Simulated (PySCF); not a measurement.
**Hs⁶⁹⁺: ionisation energy**

Hs⁶⁹⁺ [Kr] 4d3 [4d3/2^3, M_J = 3/2] → Hs⁷⁰⁺ [Kr] 4d2 [4d3/2^2, M_J = 2], as a difference of total energies. Computed with PySCF 2.14 in an even-tempered Gaussian basis (15 s from 14 bohr⁻², ratio 2.8; 14 p from 18 bohr⁻², ratio 2.8; 9 d from 18 bohr⁻², ratio 2.8; 3 f from 67 bohr⁻², ratio 3), with the two-component X2C-1e Hamiltonian. Correlated levels: [Ar] 3d10 frozen; the 86 highest virtual spinors dropped. "Screened" scales the spin-orbit matrix elements by Boettger's factors to mimic the two-electron term; Breit and QED terms are absent.

| method | ionisation energy (eV) |
| --- | --- |
| GHF (spin-free) | 5044.4 |
| GMP2 (spin-free) | 5044.1 |
| GHF (screened spin-orbit) | 5114.2 |
| GMP2 (screened spin-orbit) | 5114.6 |

Breit and QED terms and the two-electron picture change are absent.

The spin-free rows relax to the high-spin LS determinant and lack the spin-orbit shift.

The labels give the starting determinants; with spin-orbit coupling the two ends relaxed to ⟨J²⟩ = 3.75, ⟨L²⟩ = 7.80, ⟨S²⟩ = 2.46 and ⟨J²⟩ = 6.00, ⟨L²⟩ = 10.41, ⟨S²⟩ = 1.94.

For comparison: 5110 ± 50 eV (theoretical estimate listed by NIST; NIST Atomic Spectra Database, ionization energies).
